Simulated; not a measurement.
Input (CAM-B3LYP/def2-TZVPD):

Input:
```yaml
crystal:
  periodic: [false, false, false]
  atoms:
    - {symbol: Hf, position_ang: [0.01859221, 0.16439319, 0.05450079]}
    - {symbol: F, position_ang: [1.67580150, -0.58144105, -0.30240991]}
    - {symbol: F, position_ang: [-0.82265201, -0.84889422, 1.35663495]}
    - {symbol: F, position_ang: [-1.00188718, 0.11518978, -1.49023135]}
basis:
  gaussian:
    orbitals: def2-TZVPD
hamiltonian:
  xc: {name: CAM-B3LYP}
magnetization: {spin_polarized: true, initial_magnetization: 1}
```

Output:

```
Functional definition: CAM-B3LYP
integrals: 0.09 GiB planned
996 factors; their error is unknown
integrals: 0.12 GiB planned
263 factors; integrals over basis functions are off by at most 3.3e-5 eV
mean field: 1.01 GiB planned
mean field evaluation 1: about -9456.2045 eV, gradient 4.9e1 eV
mean field evaluation 2: about -9438.2473 eV, gradient 9.6e1 eV
mean field evaluation 4: about -9463.9548 eV, gradient 1.3e0 eV
mean field evaluation 8: about -9463.9800 eV, gradient 5.0e-2 eV
mean field evaluation 16: about -9464.0042 eV, gradient 2.7e-5 eV
mean field -9464.00418071 eV, -347.7957387085 hartree, gradient 2.7e-5 eV, S^2 0.750608; 0 other end points of the search recorded, 0 dependent functions left out
reference -9464.00430618 eV, -347.7957433195 hartree; 20, 19 occupied and 143, 144 virtual orbitals, 996 factors
Total energy: -9464.00430618 eV, -347.7957433195 hartree
```

This state (charge 0, doublet) is run at the relaxed geometry of the species with charge 1 and multiplicity 1.
